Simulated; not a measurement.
`CN[SiH2]F` → `NC(F)[SiH3]`  (isomerisation)

Program: an electronic-structure code. Geometries: PBE0-D4/def2-TZVP. ΔE: electronic, gas phase. CCSD(T)/CBS adds triple-zeta CCSD(T) − MP2 to the extrapolated MP2 energy (def2 sets, frozen cores). Functionals use def2-TZVPP. Each species was taken in one conformer, which may not be the lowest.

```
      species  r2SCAN energy (Eh)
  `CN[SiH2]F`          -485.85782
`NC(F)[SiH3]`          -485.75863
```

Problem. Work out ΔE.

Solution. ΔE = (-485.75863) − (-485.85782) = 0.09919 Eh = +2.70 eV. CCSD(T)/CBS gives +2.84 eV.

Largest T1 diagnostic among the species: 0.012.

Leaving LDA and LC-ωPBE aside and taking each functional with its dispersion term where it has one, the values, not all of them listed here, spread over 0.35 eV, from revPBE-D4 to BHLYP-D4. From r2SCAN to r2SCAN0 (25 % exact exchange), in def2-TZVPP and without D4, ΔE moves by +0.08 eV.

Wall times of runs on species here: PBE0-D4/def2-TZVP vibrational analysis (2 runs), 2.5 to 3.2 min each. They ran on 2 threads of AMD EPYC 7R13 or Arm Neoverse V1. Shared hosts; development build.
